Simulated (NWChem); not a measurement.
Isomers of C3H4F2O, each optimised at B3LYP/6-31G* with NWChem, gas phase unless a solvent is named. Flexible species stand in one conformer each, which need not be the lowest. Pople sets run with spherical d functions.

A: CC(=O)C(F)F
B: C1[C@@H](C1(F)F)O
C: C1OCC1(F)F
D: C(F)(F)CC=O

Question: Rank them by dipole (D), B3LYP/6-31G*, lowest first.

Answer: C (0.06), B (0.75), A (1.16), D (2.68)
